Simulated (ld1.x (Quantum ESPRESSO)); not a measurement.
PBEsol PAW dataset for terbium, scalar-relativistic all-electron reference.

The input file (ld1.x (Quantum ESPRESSO) 7.5):

```
&input
   title='Tb', zed=65., rel=1, dft='PBESOL', iswitch=3,
   config='[Xe] 4f8 5d1 6s2 6p0',
   nld=4, rlderiv=3.00, eminld=-13.0, emaxld=5.0, deld=0.04
 /
 &inputp
   pseudotype=3, lpaw=.true., tm=.true., lloc=-1, rcloc=1.90,
   nlcc=.true., new_core_ps=.true., rcore=0.70,
   which_augfun='PSQ', rmatch_augfun_nc=.true.,
   file_pseudopw='Tb.UPF', file_wfcaegen='ae.wfc', file_wfcncgen='nc.wfc', file_beta='beta', file_chi='chi', file_wfcusgen='us.wfc'
 /
8
5S  1  0   2.00   0.00  2.05  2.50  0.0
6S  2  0   2.00   0.00  2.05  2.50  0.0
5P  2  1   6.00   0.00  2.60  2.75  0.0
6P  3  1   0.00   0.00  2.60  2.75  0.0
4D  3  2  10.00   0.00  0.90  1.00  0.0
5D  4  2   1.00   0.00  0.90  1.00  0.0
4F  4  3   8.00   0.00  1.25  1.45  0.0
4F  4  3   0.00  -0.20  1.25  1.45  0.0
 &test
   configts(1)='4d10 4f8 5s2 5p6 5d1 6s2 6p0'
 /
```

Command:

```bash
ld1.x < Tb.in > Tb.out
```

The program printed (shortened: banner, matrices, multipoles, cross overlaps and the repeated all-electron block are left out):

```
Program LD1 v.7.5
     --------------------------- All-electron run ----------------------------

     Tb
     scalar relativistic calculation

     atomic number is 65.00
     dft =PBESOL   lsd =0 sic =0 latt =0  beta=0.20 tr2=1.0E-14
     Exchange-correlation= PBESOL
                           (   1   4  10   8   0   0   0)
     mesh =1263 r(mesh) =  99.54529 a.u. xmin = -7.00 dx = 0.01250
     1 Ry =  13.60569312 eV, c = 137.03599908

     n l     nl                  e(Ry)          e(Ha)          e(eV)
     1 0     1S 1( 2.00)     -3810.7064     -1905.3532    -51847.3021
     2 0     2S 1( 2.00)      -632.1449      -316.0725     -8600.7702
     2 1     2P 1( 6.00)      -561.8107      -280.9053     -7643.8234
     3 0     3S 1( 2.00)      -140.6434       -70.3217     -1913.5508
     3 1     3P 1( 6.00)      -118.9577       -59.4789     -1618.5021
     4 0     4S 1( 2.00)       -28.2628       -14.1314      -384.5357
     4 1     4P 1( 6.00)       -21.1129       -10.5564      -287.2554
     3 2     3D 1(10.00)       -90.6944       -45.3472     -1233.9603
     5 0     5S 1( 2.00)        -3.7705        -1.8852       -51.2996
     5 1     5P 1( 6.00)        -2.0507        -1.0254       -27.9012
     4 2     4D 1(10.00)       -11.3007        -5.6504      -153.7542
     4 3     4F 1( 8.00)        -0.6618        -0.3309        -9.0044
     5 2     5D 1( 1.00)        -0.1797        -0.0899        -2.4455
     6 0     6S 1( 2.00)        -0.3099        -0.1549        -4.2161
     6 1     6P 1( 0.00)        -0.0965        -0.0482        -1.3126

     final scf error:  8.0E-15 reached in  31 iterations

     Etot =  -23409.727137 Ry,  -11704.863568 Ha, -318505.563513 eV

     Ekin =   25196.544806 Ry,   12598.272403 Ha,  342816.456387 eV
     Encl =  -57191.309448 Ry,  -28595.654724 Ha, -778127.405647 eV
     Eh   =    9088.163451 Ry,    4544.081726 Ha,  123650.762967 eV
     Exc  =    -503.125946 Ry,    -251.562973 Ha,   -6845.377220 eV

     normalization and overlap integrals

     s(1S/1S) =  1.000000  <r> =   0.0215  <r2> =    0.0006  r(max) =   0.0136
     s(2S/2S) =  1.000000  <r> =   0.0915  <r2> =    0.0099  r(max) =   0.0772
     s(2P/2P) =  1.000000  <r> =   0.0809  <r2> =    0.0080  r(max) =   0.0632
     s(3S/3S) =  1.000000  <r> =   0.2395  <r2> =    0.0655  r(max) =   0.2205
     s(3P/3P) =  1.000000  <r> =   0.2382  <r2> =    0.0657  r(max) =   0.2150
     s(4S/4S) =  1.000000  <r> =   0.5410  <r2> =    0.3303  r(max) =   0.5031
     s(4P/4P) =  1.000000  <r> =   0.5728  <r2> =    0.3732  r(max) =   0.5289
     s(3D/3D) =  1.000000  <r> =   0.2166  <r2> =    0.0551  r(max) =   0.1761
     s(5S/5S) =  1.000000  <r> =   1.3064  <r2> =    1.9206  r(max) =   1.1772
     s(5P/5P) =  1.000000  <r> =   1.5342  <r2> =    2.6775  r(max) =   1.3339
     s(4D/4D) =  1.000000  <r> =   0.6216  <r2> =    0.4482  r(max) =   0.5491
     s(4F/4F) =  1.000000  <r> =   0.8408  <r2> =    0.9338  r(max) =   0.5491
     s(5D/5D) =  1.000000  <r> =   2.8381  <r2> =   10.0238  r(max) =   1.9408
     s(6S/6S) =  1.000000  <r> =   3.9196  <r2> =   17.4610  r(max) =   3.3222
     s(6P/6P) =  1.000000  <r> =   5.5371  <r2> =   35.4839  r(max) =   4.4844

     ------------------------ End of All-electron run ------------------------

     --------------------- Generating PAW atomic setup --------------------

      Generating local potential from pseudized AE potential:
      Matching radius rcloc =   1.9000

      Local pseudo, rcloc= 1.917 Estimated cut-off energy=     6.82 Ry

      Computing core charge for nlcc:

       r > 0.71 : true rho core
      Core charge pseudized with two Bessel functions
      Integrated core pseudo-charge :  13.53
      Wfc-us  5S rcutus= 2.523  Estimated cut-off energy=     9.07 Ry
      Wfc-us  6S rcutus= 2.523  Estimated cut-off energy=    18.49 Ry
      Wfc-us  5P rcutus= 2.720  Estimated cut-off energy=    11.77 Ry
      Wfc-us  6P rcutus= 2.720  Estimated cut-off energy=    22.05 Ry
      Wfc-us  4D rcutus= 1.001  Estimated cut-off energy=   121.77 Ry
      Wfc-us  5D rcutus= 1.001  Estimated cut-off energy=   213.43 Ry
      Wfc-us  4F rcutus= 1.456  Estimated cut-off energy=    75.47 Ry
      Wfc-us  4F rcutus= 1.456  Estimated cut-off energy=    85.62 Ry

     Required augmentation: PSQ   radius:    2.750000

     Q pseudized with Bessel functions
     Expected ecutrho=     603.6248 due to l1=  2   l2=  2

     Estimated PAW energy =-1272.246101 Ryd

     ------------------- End of pseudopotential generation -------------------

     Computing logarithmic derivative in   2.98734
     Computing logarithmic derivative in   2.98734
     Computing the partial wave expansion
     R is outside the sphere for l=    0 j= 0.00
     R is outside the sphere for l=    0 j= 0.00
     R is outside the sphere for l=    1 j= 0.00
     R is outside the sphere for l=    1 j= 0.00
     R is outside the sphere for l=    2 j= 0.00
     R is outside the sphere for l=    2 j= 0.00
     R is outside the sphere for l=    3 j= 0.00
     R is outside the sphere for l=    3 j= 0.00

     ---------------------- Testing the pseudopotential ----------------------

     Tb
     scalar relativistic calculation

     atomic number is 65.00   valence charge is 29.00
     dft = SLA  PW   PSX  PSC   lsd =0 sic =0 latt =0  beta=0.20 tr2=1.0E-14
     mesh =1263 r(mesh) =  99.54529 xmin = -7.00 dx = 0.01250

     n l     nl             e AE (Ry)        e PS (Ry)    De AE-PS (Ry)
     3 2     4D   1(10.00)      -11.30072      -11.30068       -0.00004
     4 3     4F   1( 8.00)       -0.66181       -0.66177       -0.00004
     1 0     5S   1( 2.00)       -3.77045       -3.77043       -0.00002
     2 1     5P   1( 6.00)       -2.05070       -2.05069       -0.00002
     4 2     5D   1( 1.00)       -0.17974       -0.17973       -0.00001
     2 0     6S   1( 2.00)       -0.30987       -0.30987       -0.00000
     3 1     6P   1( 0.00)       -0.09648       -0.09648        0.00000

     eps = 8.1E-16  iter =  9

     Etot =  -23409.727137 Ry,  -11704.863568 Ha, -318505.563513 eV
     Etotps = -1272.246098 Ry,    -636.123049 Ha,  -17309.789992 eV

     Ekin =    1216.360742 Ry,     608.180371 Ha,   16549.430982 eV
     Encl =   -2713.206587 Ry,   -1356.603294 Ha,  -36915.056209 eV
     Ehrt =     727.725819 Ry,     363.862910 Ha,    9901.214176 eV
     Ecxc =    -503.126072 Ry,    -251.563036 Ha,   -6845.378942 eV
     (Ecc =     -45.039446 Ry,     -22.519723 Ha,    -612.792887 eV)

     ---------------------- End of pseudopotential test ----------------------
```

The ghost test of this file was not conclusive. Its overlap operator is not positive definite in a basis up to 400 Ry (lowest eigenvalue p -0.32), so the file is unfit for use: the generalised eigenproblem breaks down once the basis is large enough, and its test numbers describe a broken file.

Generation and configuration tests took about 1.3 s on one core of a shared server CPU.

Transferability test of the new file with ld1.x, input:

```
&input
   title='Tb', zed=65., rel=1, dft='PBESOL', iswitch=2,
   config='[Xe] 4f8 5d1 6s2 6p0'
 /
 &test
   file_pseudo='Tb.UPF', nconf=8,
   configts(1)='4d10 4f8 5s2 5p6 5d1 6s2 6p0',
   configts(2)='4d10 4f9 5s2 5p6 5d0 6s2 6p0',
   configts(3)='4d10 4f9 5s2 5p6 5d0 6s1 6p0',
   configts(4)='4d10 4f9 5s2 5p6 5d0 6s0 6p0',
   configts(5)='4d10 4f8 5s2 5p6 5d0 6s2 6p0',
   configts(6)='4d10 4f9 5s2 5p6 5d0 6s0 6p1',
   configts(7)='4d10 4f9 5s2 5p6 5d1 6s0 6p0',
   configts(8)='4d10 4f9 5s1 5p6 5d0 6s2 6p0'
 /
```

```bash
ld1.x < Tb.test.in > Tb.test.out
```

Pseudopotential blocks of its output, shortened (energy terms left out):

```
     ---------------------- Testing the pseudopotential ----------------------

     n l     nl             e AE (Ry)        e PS (Ry)    De AE-PS (Ry)
     3 2     4D   1(10.00)      -11.30072      -11.30068       -0.00004
     4 3     4F   1( 8.00)       -0.66181       -0.66177       -0.00004
     1 0     5S   1( 2.00)       -3.77045       -3.77043       -0.00002
     2 1     5P   1( 6.00)       -2.05070       -2.05069       -0.00002
     4 2     5D   1( 1.00)       -0.17974       -0.17973       -0.00001
     2 0     6S   1( 2.00)       -0.30987       -0.30987       -0.00000
     3 1     6P   1( 0.00)       -0.09648       -0.09648        0.00000

     eps = 3.4E-15  iter =  9

     Etot =  -23409.727137 Ry,  -11704.863568 Ha, -318505.563513 eV
     Etotps = -1272.246098 Ry,    -636.123049 Ha,  -17309.789988 eV

     ---------------------- End of pseudopotential test ----------------------
```

The test run then stopped with an error in new_paw_hamiltonian: “negative rho”.
